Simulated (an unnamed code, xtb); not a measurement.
# C2H2AlF: which of two structures lies lower

Structure a is a singlet given by its coordinates and structure b is `[F][Al]1[CH]=[CH]1`, a singlet. Both are isolated molecules in the gas phase, relaxed with PBE0-D3(BJ)/def2-SVP.

a (Å):

```xyz
6

C     0.3416    0.1782    0.3367
C    -0.2053   -0.3697    1.4084
Al   -0.0765    0.4123   -1.4953
F     0.7868    1.1596   -2.7082
H    -1.1719   -0.8866    1.4691
H     0.3549   -0.3123    2.3572
```

Close contacts (Å): C1–C2 1.32, C1–Al3 1.89, Al3–F4 1.67, C2–H5 1.10, C2–H6 1.10.

b (Å):

```xyz
6

C    -1.2850    0.9595    0.1320
C    -2.1591    0.8095   -0.9304
Al   -2.3148   -0.5611    0.2927
F    -2.8882   -1.9595    0.9619
H    -0.5633    1.7741    0.2832
H    -2.2715    1.4810   -1.7928
```

Problem. Estimate which is lower in electronic energy at CCSD(T)/def2-TZVPP, and by roughly how much.

Solution. The CCSD(T)/def2-TZVPP calculation puts structure b lower, by 0.855 eV.

Level by level:

| level | geometry | E(b) − E(a) (eV) | departure from the last row (eV) | job, with rough time for the two |
| --- | --- | --- | --- | --- |
| GFN2-xTB | GFN2-xTB | +0.484 | +1.338 | optimisation |
| HF/STO-3G | GFN2-xTB | −1.338 | −0.483 | single point, 0.29 s |
| r2SCAN-D4/def2-SVP | GFN2-xTB | −1.451 | −0.596 | single point, 1.5 s |
| PBE0-D3(BJ)/def2-SVP | PBE0-D3(BJ)/def2-SVP | −1.090 | −0.236 | optimisation, 22 s |
| HF/def2-TZVPP | PBE0-D3(BJ)/def2-SVP | −1.332 | −0.477 | part of the CCSD(T) run |
| MP2/def2-TZVPP | PBE0-D3(BJ)/def2-SVP | −1.180 | −0.325 | part of the CCSD(T) run |
| CCSD(T)/def2-TZVPP | PBE0-D3(BJ)/def2-SVP | −0.855 |  | single point, 51 s |

GFN2-xTB puts the two in the other order. The largest departure from CCSD(T)/def2-TZVPP is that of GFN2-xTB, 1.338 eV.

With harmonic frequencies from PBE0-D3(BJ)/def2-SVP (ideal gas, rigid rotor, one conformer each, 298.15 K, 1 atm): on the last row, ΔE + ΔZPE = −0.808, ΔH = −0.828, ΔG = −0.763 eV.

The T1 diagnostic of structure a is large, so the coupled-cluster value is less sure. The correlated steps freeze 8 core orbitals. Codes used: unnamed code, xtb 6.7.1; the last row on 2 threads of Intel(R) Xeon(R) Processor @ 2.70GHz on a shared host.
